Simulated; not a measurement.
At II, 84 electrons, occupied as [Hg] 6p4.

All-electron calculation, scalar-relativistic Kohn-Sham, SCAN, spin-polarised, spherical densities, finite nucleus; open shells are filled with parallel spins first (spin-orbit coupling, left out, can overturn this in heavy ions); meta-GGA in the generalised Kohn-Sham scheme; Fermi nuclear charge, rms radius 5.5391 fm. Program: a radial shooting solver on a logarithmic mesh with Libxc functionals.

Energy parts (eV):
total: -622136.56
kinetic: 710305.86
electron-nucleus: -1557728.44
Hartree: 236508.75
exchange-correlation: -11222.73

Orbitals (lengths in bohr, moments of r in powers of bohr):
| orbital | occ. | eigenvalue (eV) | <r> | <r^4> |
|---|---|---|---|---|
| 1s up | 1 | -95976.94 | 0.01529 | 2.956e-07 |
| 1s down | 1 | -95976.90 | 0.01529 | 2.956e-07 |
| 2s up | 1 | -17439.59 | 0.06428 | 0.00004195 |
| 2s down | 1 | -17439.56 | 0.06428 | 0.00004195 |
| 2p up | 3 | -14834.10 | 0.05882 | 0.00003572 |
| 2p down | 3 | -14834.07 | 0.05882 | 0.00003572 |
| 3s up | 1 | -4276.186 | 0.1658 | 0.001492 |
| 3s down | 1 | -4276.158 | 0.1658 | 0.001492 |
| 3p up | 3 | -3533.237 | 0.1684 | 0.001698 |
| 3p down | 3 | -3533.203 | 0.1684 | 0.001698 |
| 3d up | 5 | -2807.288 | 0.1529 | 0.001309 |
| 3d down | 5 | -2807.250 | 0.1529 | 0.001309 |
| 4s up | 1 | -1021.320 | 0.3631 | 0.03173 |
| 4s down | 1 | -1021.281 | 0.3631 | 0.03173 |
| 4p up | 3 | -776.9589 | 0.3880 | 0.04290 |
| 4p down | 3 | -776.9243 | 0.3880 | 0.04290 |
| 4d up | 5 | -503.4588 | 0.4063 | 0.05653 |
| 4d down | 5 | -503.4091 | 0.4062 | 0.05652 |
| 4f up | 7 | -205.4440 | 0.4178 | 0.08110 |
| 4f down | 7 | -205.3697 | 0.4178 | 0.08107 |
| 5s up | 1 | -198.5693 | 0.7901 | 0.6936 |
| 5s down | 1 | -198.5394 | 0.7907 | 0.6953 |
| 5p up | 3 | -128.2560 | 0.8950 | 1.190 |
| 5p down | 3 | -128.2817 | 0.8950 | 1.186 |
| 5d up | 5 | -49.3965 | 1.123 | 3.442 |
| 5d down | 5 | -49.2271 | 1.118 | 3.311 |
| 6s up | 1 | -29.1369 | 1.945 | 26.89 |
| 6s down | 1 | -27.4845 | 1.914 | 25.34 |
| 6p up | 3 | -15.5300 | 2.447 | 69.88 |
| 6p down | 1 | -13.7525 | 2.480 | 76.42 |

The highest occupied level is 6p down at -13.753 eV. The electron density at the nucleus is 3.805e+06 e/bohr^3 (large components only). Summed over all electrons, <r^2> = 63.56 bohr^2, which gives a Langevin (diamagnetic) susceptibility term of -50.3 x 10^-6 cm^3/mol. For comparison, the ionisation energy in NIST's Atomic Spectra Database is 17.88 eV (semi-empirical). In exact Kohn-Sham theory the highest level is minus the ionisation energy, but local and semilocal functionals leave it too shallow, through self-interaction and a potential that decays too fast; potentials with the right tail come closer. The density falls to 0.001 e/bohr^3 at r = 4.30 bohr.

The calculation behind this took 0.48 s of wall time on one thread (processor not recorded).
